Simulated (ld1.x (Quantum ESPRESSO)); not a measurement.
What the settings do to the TM potential of americium

Base potential:

americium, norm-conserving Troullier–Martins (Kleinman–Bylander form), made with ld1.x (Quantum ESPRESSO) 7.5 (PW91, scalar-relativistic). Core [Xe] 4f14 5d10, reference 5f7 6s2 6p6 6d0 7s1 7p1. Waves: 6s (bound): rc 1.55 bohr; 6d (bound, empty): rc 4.20 bohr; 5f (bound): rc 1.00 bohr; 6p (bound): rc 1.70 bohr. Local part: the p channel. Core correction: none.

Occupied shells without a wave of their own: 7p, 7s. They enter only through the test configuration that unscreens the potential.

Cutoffs, loose and tight: the cutoffs (Ry, on a coarse ladder) from which the occupation-weighted sum of valence levels, in a spherical-Bessel basis at the reference potential, stays within 10 and 1 mRy of its value at 400 Ry. They do not see the model core or the augmentation charge, which bear on the density cutoff. Test errors are all-electron minus pseudo excitation energies from the reference, over the configurations 5f7 6s2 6p6 6d0 7s2 7p0; 5f7 6s2 6p6 6d0 7s1 7p0; 5f7 6s2 6p6 6d0 7s0 7p0; 5f6 6s2 6p6 6d1 7s1 7p0; 5f5 6s2 6p6 6d0 7s0 7p0; 5f6 6s2 6p6 6d0 7s2 7p0; 5f7 6s2 6p6 6d0.5 7s1.5 7p0. A dash means not determined; rows that change the core or the reference have their own tests. The largest error is taken over the tests solved by every variant that gives reliable tests at all: 5f5 6s2 6p6 6d0 7s0 7p0; 5f6 6s2 6p6 6d0 7s2 7p0; 5f6 6s2 6p6 6d1 7s1 7p0; 5f7 6s2 6p6 6d0 7s0 7p0; 5f7 6s2 6p6 6d0 7s1 7p0.

| change | outcome | cutoff, loose | cutoff, tight | bound ghosts | largest test error (meV) |
| --- | --- | --- | --- | --- | --- |
| base | generated | 200 Ry | 230 Ry | none | +16045 |
| wave 6s (bound): rc 1.55 bohr becomes 6s (bound): rc 1.02 bohr | failed: the pseudo-atom did not reach self-consistency | – | – | – | – |
| wave 6s (bound): rc 1.55 bohr becomes 6s (bound): rc 1.20 bohr | failed: the pseudo-atom did not reach self-consistency | – | – | – | – |
| wave 6s (bound): rc 1.55 bohr becomes 6s (bound): rc 1.30 bohr | failed: the pseudo-atom did not reach self-consistency | – | – | – | – |
| wave 6s (bound): rc 1.55 bohr becomes 6s (bound): rc 1.42 bohr | failed: the pseudo-atom did not reach self-consistency | – | – | – | – |
| wave 6s (bound): rc 1.55 bohr becomes 6s (bound): rc 1.60 bohr | generated | 200 Ry | 230 Ry | none | +16025 |
| wave 6s (bound): rc 1.55 bohr becomes 6s (bound): rc 1.76 bohr | generated | 200 Ry | 230 Ry | none | +15901 |
| wave 6s (bound): rc 1.55 bohr becomes 6s (bound): rc 1.90 bohr | failed: the pseudo-atom did not reach self-consistency | – | – | – | – |
| wave 6s (bound): rc 1.55 bohr becomes 6s (bound): rc 2.02 bohr | failed: the pseudo-atom did not reach self-consistency | – | – | – | – |

**Question.** What comes out with this change to the base: wave 6s (bound): rc 1.55 bohr becomes 6s (bound): rc 2.22 bohr?

**Answer.** outcome: generated, misses its reference levels by 0.34 eV; cutoff, loose: 200 Ry; cutoff, tight: 230 Ry; bound ghosts: none; largest test error (meV): +15193.

**Question.** What comes out with this change to the base: wave 6s (bound): rc 1.55 bohr becomes 6s (bound): rc 2.32 bohr?

**Answer.** outcome: generated, misses its reference levels by 0.43 eV; cutoff, loose: 200 Ry; cutoff, tight: 230 Ry; bound ghosts: none; largest test error (meV): +14906.

Reading the sweep of the s radius (base included, trends over the rows without a ghost): The loose cutoff stays near 200 Ry. The generation fails at 1.02, 1.2, 1.3, 1.42, 1.9, 2.02 bohr.

Run times: 11 timed runs behind this (6 unconverged or failed) lasted 1.9 to 20 s of wall time each (median 3.9 s), on one thread (processor not recorded).
